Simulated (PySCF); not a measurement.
**State search for FrCl**

Unrestricted PBE0; PySCF, spin-free X2C with a Gaussian nucleus, basis sets Fr cc-pVTZ-X2C, Cl cc-pVTZ-DK. Outer shells of the fragments: Fr 7s1; Cl 3s2 3p5.

Followed along the bond (rough minima from three points):

| 2Ms+1 | unpaired | ⟨S²⟩ at the start | R at minimum (Å) | Te (eV) |
| --- | --- | --- | --- | --- |
| 1 | none | 0.00 | 2.98 | 0.00 |
| 3 | σ ↑, π ↑ | 2.00 | none in the scan | ≤ 4.35 |

Solutions found at the starting distance of 3.175 Å, counted from the lowest of them; the search is not exhaustive and high or unbound solutions are not listed, so other states can lie among these:

```
2Ms+1  unpaired   term  E (eV)  ⟨S²⟩  ⟨Lz²⟩   μ (D)
    1      none    ¹Σ⁺    0.00  0.00   0.07  -11.27
    3  σ ↑, π ↑     ³Π    4.42  2.00   1.08    1.17
    3      σ ↑↑    ³Σ⁺    4.43  2.00   0.07    1.30
    1  σ ↑, π ↓  mixed    4.44  1.00   1.08    1.35
    3      π ↑↑  mixed    5.69  2.00   2.09    0.50
    3      π ↑↑  mixed    5.73  2.00   2.08    2.19
    3  σ ↑, π ↑     ³Π    5.77  2.00   1.08    3.46
    3  π ↑, δ ↑  mixed    6.00  2.00   5.08    0.54
    3  π ↑, δ ↑  mixed    6.00  2.00   5.05    0.55
```

A term symbol is given only where ⟨S²⟩ and ⟨Lz²⟩ are close to those of a pure state; real π, δ and φ orbitals otherwise mix terms. A positive dipole means Fr(−)Cl(+).

Spin–orbit coupling is left out, which matters for elements this heavy, above all for dissociation energies. Counting both spins, an empty level lies below a filled one in some of these solutions, because spin and occupation are held.

The PySCF run behind this (2 atoms in its input) took 2.9 min of wall time on 2 threads of Arm Neoverse V1. The host was shared, so the time is rough.
